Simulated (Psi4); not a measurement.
Cl₄Sn (SMILES [Cl][Sn]([Cl])([Cl])[Cl]), singlet, at a GFN2-xTB geometry (such geometries of metal compounds can be far from the true shape) (all electrons, no relativity), with bond 5-2 at 1.8 times its length. The run is restricted (closed-shell) Hartree–Fock, which describes a bond stretched this far poorly: a spin-broken solution may lie lower, and the energy and dipole moment are those of the restricted state.

The Psi4 input:
```
memory 2 GB

molecule {
0 1
Cl   -1.80032643   -0.84416493   -1.18851803
Sn    0.00000000    0.00000000   -0.00000000
Cl   -0.31676548    2.26357933    0.37713794
Cl    1.94528107   -0.31513236   -1.21775939
Cl    0.30925951   -1.98770767    3.65245105
}

set {
  basis sto-3g
  scf_type pk
  stability_analysis check
}

energy('scf')
print_variables()
```

Question: What does this run give for the total energy, number of basis functions, nuclear repulsion energy, dipole moment?

Answer: 
```
Item                              Result
-------------------------  -------------
total energy               -7781.6691 Eh
number of basis functions             63
nuclear repulsion energy     896.5749 Eh
dipole moment                     4.90 D
```
